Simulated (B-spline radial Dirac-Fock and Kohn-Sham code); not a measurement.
**Bk⁹⁰⁺: scattering cross sections and density moments**

System: berkelium as Bk⁹⁰⁺, configuration 1s2 2s2 2p3.

Model: relativistic Hartree-Fock (Dirac-Fock) wave functions, averaged over the configuration. Program: a radial atomic solver.

| Property | Result |
| --- | --- |
| Sum of ⟨r⟩ | 0.2690 bohr |
| Sum of ⟨r²⟩ | 0.01505 bohr² |
| Sum of ⟨1/r⟩ | 426.94 per bohr |
| Langevin diamagnetic susceptibility | -0.0119 × 10⁻⁶ cm³/mol |
| Lamb shielding (α²/3)Σ⟨1/r⟩ | 7578 ppm |

Coherent scattering is the Thomson cross section weighted by f₀², without anomalous dispersion; incoherent scattering is Klein-Nishina weighted by S. The Lamb formula is the non-relativistic shielding expression. Electron correlation is left out. A dash stands where the photon energy is too low for the impulse approximation behind that column.

| hν (keV) | coherent (b) | incoherent (b) | incoherent per electron (b) |
| --- | --- | --- | --- |
| 1 | 32.59 | – | – |
| 17.4793 | 31.60 | – | – |
| 20 | 31.30 | – | – |
| 30 | 29.80 | – | – |
| 50 | 25.79 | – | – |
| 100 | 15.70 | – | – |
| 200 | 6.691 | – | – |
| 500 | 1.735 | 1.649 | 0.236 |

Values without a named source are computed, but for edge energies of neutral atoms, which are taken from tables.
